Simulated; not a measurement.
Correlation energies from several functionals, in hartree. Species: Rb+ [Kr]; Rg [Rn] 5f14 6d10 7s1; Rn3+ [Hg] 6p3; Fr76+ [Ne] 3s1. All-electron calculation, non-relativistic Kohn-Sham, exchange-only B88, spin-polarised, spherical densities, point nucleus. Program: a radial shooting solver on a logarithmic mesh with Libxc functionals. Every spin shell is full or empty, so the densities are truly spherical. Functionals are evaluated on that one density, not self-consistently.

functional      Rb+       Rg     Rn3+     Fr76+
PW92        -3.3255  -12.083  -8.8237   -1.5568
VWN5        -3.3404  -12.129  -8.8596   -1.5603
PBE         -1.7902  -7.3456  -5.1942  -0.46802
LYP         -1.7728  -6.1959  -4.5507  -0.56888
PW91        -1.9419  -7.8450  -5.5760  -0.60666
AM05        -3.0752  -11.465  -8.3289   -1.4112
TPSS        -1.7937  -7.3389  -5.1897  -0.47029
r2SCAN      -1.7980  -7.3978  -5.2407  -0.48325
B95         -2.1564  -9.1854  -6.4824  -0.83910
Tao-Mo      -1.7118  -7.2174  -5.0812  -0.43245

Run times: 4 timed runs behind this needed 0.08 to 0.35 s of wall time each, on one thread of Arm Neoverse V2. The hosts were shared with other jobs.
